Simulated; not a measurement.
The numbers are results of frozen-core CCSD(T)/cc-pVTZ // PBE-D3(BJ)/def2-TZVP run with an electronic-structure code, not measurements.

Input:
```yaml
crystal:
  periodic: [false, false, false]
  atoms:
    - { symbol: N, position_ang: [-1.708504, -0.801034, -1.072169] }
    - { symbol: Si, position_ang: [-0.121136, -0.873754, -0.383106] }
    - { symbol: N, position_ang: [0.588083, 0.653368, -0.021119] }
    - { symbol: Si, position_ang: [1.40812, 1.441563, 1.096309] }
    - { symbol: H, position_ang: [-1.844193, -0.279692, -1.935309] }
    - { symbol: H, position_ang: [-2.494862, -0.64764, -0.446152] }
    - { symbol: H, position_ang: [-0.280131, -1.743308, 0.829069] }
    - { symbol: H, position_ang: [0.77896, -1.52638, -1.38345] }
    - { symbol: H, position_ang: [1.796926, 2.867453, 0.897806] }
    - { symbol: H, position_ang: [1.876743, 0.909424, 2.418119] }
basis:
  gaussian: { orbitals: cc-pVTZ }
correlation:
  method: ccsd_t
```

Output:

```
Functional definition: HF
1217 factors; integrals over basis functions are off by at most 1.1e-3 eV
mean field evaluation 1: about -18779.0235 eV, gradient 5.2e1 eV
mean field evaluation 2: about -18779.2441 eV, gradient 5.2e1 eV
mean field evaluation 4: about -18785.2470 eV, gradient 5.8e0 eV
mean field evaluation 8: about -18785.3659 eV, gradient 4.3e-1 eV
mean field evaluation 16: about -18779.0240 eV, gradient 5.2e1 eV
mean field -18785.36749532 eV, -690.3495222737 hartree, gradient 1.8e-6 eV, S^2 0.000000; 0 other end points of the search recorded, 0 dependent functions left out
12 core orbitals not correlated
reference -18785.36749532 eV, -690.3495222737 hartree; 12, 12 occupied and 188, 188 virtual orbitals, 1217 factors
second order -18.07841247 eV of doubles, -0.00000000 eV of singles
cycle   1  -18.41202661 eV  change   -3.3e-1 eV  update   1.1e-1
cycle   2  -18.93760311 eV  change   -5.3e-1 eV  update   3.6e-2
cycle   3  -19.08945137 eV  change   -1.5e-1 eV  update   2.1e-2
cycle   4  -19.07534385 eV  change    1.4e-2 eV  update   6.3e-3
cycle   5  -19.07471218 eV  change    6.3e-4 eV  update   3.7e-3
cycle   6  -19.07581709 eV  change   -1.1e-3 eV  update   1.3e-3
cycle   7  -19.07570799 eV  change    1.1e-4 eV  update   6.3e-4
cycle   8  -19.07559881 eV  change    1.1e-4 eV  update   2.2e-4
cycle   9  -19.07566767 eV  change   -6.9e-5 eV  update   8.5e-5
cycle  10  -19.07568890 eV  change   -2.1e-5 eV  update   3.6e-5
cycle  11  -19.07565434 eV  change    3.5e-5 eV  update   2.0e-5
cycle  12  -19.07566975 eV  change   -1.5e-5 eV  update   1.1e-5
perturbative correction -0.81087338 eV, -0.0297990472 hartree
Total energy: -18805.25403845 eV, -691.0803392541 hartree
```

Cost: about 3 core-minutes (a rough figure).
